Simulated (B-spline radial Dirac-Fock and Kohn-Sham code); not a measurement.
Electron momentum distribution of Pu⁷³⁺: Compton profiles

System: plutonium as Pu⁷³⁺, configuration 1s2 2s2 2p6 3s2 3p6 3d3.

These are calculated numbers from an atomic code on a B-spline grid; the model is the impulse approximation on relativistic Hartree-Fock (Dirac-Fock) wave functions, averaged over the configuration. pz is in atomic units of momentum; subshell profiles are per electron, for a selection of subshells; open shells are spread over both j values by their weights.

| pz | J total | J 1s1/2 | J 2s1/2 | J 2p1/2 | J 3d5/2 |
| --- | --- | --- | --- | --- | --- |
| 0 | 0.5183 | 0.00718 | 0.0256 | 0.0123 | 0.0225 |
| 1 | 0.5167 | 0.00718 | 0.0255 | 0.0123 | 0.0225 |
| 1.2 | 0.5160 | 0.00717 | 0.0255 | 0.0123 | 0.0225 |
| 1.4 | 0.5152 | 0.00717 | 0.0254 | 0.0123 | 0.0225 |
| 1.6 | 0.5142 | 0.00717 | 0.0254 | 0.0123 | 0.0225 |
| 1.8 | 0.5131 | 0.00717 | 0.0253 | 0.0123 | 0.0225 |
| 2 | 0.5119 | 0.00717 | 0.0253 | 0.0123 | 0.0225 |
| 2.5 | 0.5083 | 0.00717 | 0.0251 | 0.0123 | 0.0225 |
| 3 | 0.5039 | 0.00716 | 0.0249 | 0.0123 | 0.0225 |
| 4 | 0.4927 | 0.00715 | 0.0245 | 0.0123 | 0.0225 |
| 5 | 0.4784 | 0.00713 | 0.0239 | 0.0122 | 0.0225 |
| 7 | 0.4413 | 0.00709 | 0.0224 | 0.0122 | 0.0224 |
| 10 | 0.3713 | 0.00700 | 0.0195 | 0.0121 | 0.0216 |
| 15 | 0.2540 | 0.00678 | 0.0140 | 0.0116 | 0.0178 |
| 20 | 0.1720 | 0.00649 | 0.00905 | 0.0107 | 0.0121 |
| 30 | 0.09108 | 0.00577 | 0.00293 | 0.00794 | 0.00375 |
| 40 | 0.05208 | 0.00494 | 0.000974 | 0.00513 | 0.000981 |
| 60 | 0.01945 | 0.00335 | 0.000617 | 0.00182 | 7.78e-05 |
| 100 | 0.004856 | 0.00138 | 0.000354 | 0.000263 | 1.55e-06 |

J(0) = 0.5183. The 3p3/2 subshell gives the largest part, 26 %.

Mean momentum ⟨p⟩ by subshell (a.u.): 1s1/2 116, 2s1/2 41.6, 2p1/2 53.7, 2p3/2 42.8, 3s1/2 21.8, 3p1/2 25.7, 3p3/2 22.6, 3d3/2 26.9, 3d5/2 25.9.
